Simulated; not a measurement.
Someone proposes this structure and relaxes it. C3H10Al2 (intended: SMILES C[CH2][AlH][CH2][AlH2]), torsions set: C1-C2-Al3-C4 = 180 deg, C2-Al3-C4-Al5 = 0 deg, H6-C1-C2-Al3 = -120 deg.

```xyz
15

C     -2.1808    -0.9008     1.0535
C     -0.9678    -0.7121     0.1536
Al     0.1369     0.8486     0.7381
C      1.7871     1.3221    -0.2672
Al     2.0278     0.0449    -1.7750
H     -2.1526    -1.9021     1.5339
H     -3.1076    -0.8244     0.4470
H     -2.2046    -0.1153     1.8387
H     -1.3013    -0.5392    -0.8912
H     -0.3353    -1.6242     0.1839
H     -0.3103     1.7193     1.9988
H      1.6963     2.3539    -0.6642
H      2.6624     1.2615     0.4116
H      3.2835     0.1931    -2.7499
H      0.9665    -1.1251    -2.0116
```
Charge 0, spin multiplicity 1.

Calculation: PBE0/def2-TZVP, restricted.

After 59 energy evaluations the energy has fallen by 11.6 kcal/mol and the intended bonds are there. The end point (C1): minimum. The set torsions now read 175, -94, -60°.

Final geometry:
```xyz
15

C     -2.4235    -0.7976     1.0792
C     -1.5137    -0.0867     0.0777
Al     0.3075     0.3261     0.6839
C      1.6096     1.1072    -0.5323
Al     2.8052    -0.0759    -1.4849
H     -2.0140    -1.7654     1.3815
H     -3.4225    -0.9830     0.6725
H     -2.5506    -0.2132     1.9946
H     -1.9737     0.8575    -0.2460
H     -1.4323    -0.6743    -0.8473
H      0.7515     0.0078     2.1828
H      1.0479     1.6812    -1.2804
H      2.2297     1.7844     0.0693
H      2.3596    -0.7024    -2.8778
H      4.2195    -0.4656    -0.8727
```

Another start of this set ends 0.18 kcal/mol lower at this level (same bonds; that end against this one: another conformation, C–Al–C–C torsions 3° against 175°; C1). Bonds are judged by distance (1.2 times the sum of covalent radii, 1.32 for bridging hydrogen, 1.5 where pieces are held stiffly; atoms across a flat four-ring of two O, N, S or halogen bridges, and doubly bridged s-block atoms, are not joined).
